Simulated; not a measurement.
```yaml
crystal:
  periodic: [false, false, false]
  atoms:
    - {symbol: F, position_ang: [-1.613801, -0.778541, 0.778439]}
    - {symbol: C, position_ang: [-0.550294, -0.041126, 0.794924]}
    - {symbol: C, position_ang: [-0.470735, 1.039327, -0.037466]}
    - {symbol: Sn, position_ang: [0.942212, -0.484683, -1.512388]}
    - {symbol: H, position_ang: [0.204732, -0.365228, 1.485328]}
    - {symbol: H, position_ang: [-1.290939, 1.252180, -0.570205]}
    - {symbol: H, position_ang: [0.341944, 1.691486, 0.056204]}
    - {symbol: H, position_ang: [0.353315, -2.013500, -0.773189]}
    - {symbol: H, position_ang: [2.226696, -0.380622, -0.353368]}
basis:
  gaussian: {orbitals: def2-mTZVP, fitting: {mean_field: cc-pVTZ-jkfit}}
hamiltonian: {xc: {name: r2SCAN50}, dispersion: d3bjatm}
scf: {lower_state_search: off}
```

```sh
$ dft run in.yaml --threads 4 --pin off --events-out ev --progress --plain --max-ram 10444MiB
```

Shortened log:

```
Functional definition: r2SCAN50
Error: <dir> the basis set cc-pVTZ-JKFIT has no functions for Sn
```

Run time 0.25 s (4 threads of an Arm Neoverse V2 on a shared host); peak host memory 0.39 GiB.
